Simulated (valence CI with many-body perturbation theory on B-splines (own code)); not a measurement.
Values are calculated unless marked as measured or tabulated.
**A CI+MBPT run for Hs LXX**

The program does CI of the valence electrons with many-body perturbation theory for a frozen closed Dirac-Fock core.

Command, and the settings that its task file holds:

```sh
python run_cv.py task.json out
```

```
atom Hs  Z=108  mass_number=269  rms_radius_fm=5.9666
core [Kr] 4d1
valence 4d3
avg = 1
basis = S
breit = 1
cap = 10000
capref = 1200
cscale = 1
de = 0.0
dress = 0
eps = 2e-08
extrap = 1
h = 0.27
hh = 1
l2 = 3
lcore = 6
maxit = 60
n2 = 5
natural = 1
nlev = 21
nno = [3, 3, 3, 3, 1]
nroot = 26
nsp = [3, 3, 2, 2, 0]
pt2 = 1
qed = 1
rpa = 1
s1 = 1
s2 = 1
s3 = 1
screen = 1
tol = 2e-05
whole = 1
```

**Question.** What became of the run, and why?

**Answer.** It gave no result: the perturbation theory needs a core of closed shells. The program said: "the core must hold closed shells only".
